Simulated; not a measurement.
`CO[SiH](F)N=C=O`. Total charge 0; spin multiplicity 1.

Cartesian coordinates in Å:
```
C 0.1322 -1.4044 1.2534
O -0.2508 -1.3238 -0.1055
Si -0.6846 -0.0034 -0.9174
F -2.0803 0.5525 -0.3992
N 0.4503 1.2369 -0.6615
C 0.9883 2.2975 -0.7859
O 1.5438 3.3137 -0.8788
H 0.8872 -0.6510 1.4965
H 0.5537 -2.3949 1.4252
H -0.7325 -1.2688 1.9084
H -0.8074 -0.3544 -2.3351
```

Task: List the harmonic frequencies (cm⁻¹, unscaled) at PBE0-D4/def2-TZVP. (An estimate is asked.)

Result: The calculation gave: 22, 42, 69, 83, 157, 297, 312, 432, 611, 640, 663, 776, 833, 863, 935, 1165, 1184, 1225, 1482, 1496, 1501, 1525, 2325, 2422, 3038, 3109, 3140.

Task: Is this a minimum?

Result: Yes, all 27 modes are real.

Task: Give the ideal-gas thermochemistry at 298.15 K and 1 bar (rigid rotor, harmonic oscillator; point group C1, symmetry number 1).

Result: Zero-point energy 181.5 kJ/mol; H(298) − E = 206.7 kJ/mol; entropy 404.8 J/(mol·K), of which translation 168.7, rotation 119.5, vibration 116.7; G(298) − E = 86.0 kJ/mol. Modes under 100 cm⁻¹ are hindered rotations or soft bends, so the harmonic entropy is rough.

Task: Rotational constants (cm⁻¹)?

Result: 0.1232, 0.04271, 0.03544.

Wall times of runs on this molecule (11 atoms): PBE0-D4/def2-TZVP vibrational analysis, 68 s; PBE0-D4/def2-TZVP relaxation, 76 s. They ran on one NVIDIA H100 GPU, with 2 threads of AMD EPYC 7R13. The hosts and some GPUs were shared, so the times are rough. The program was a development build.
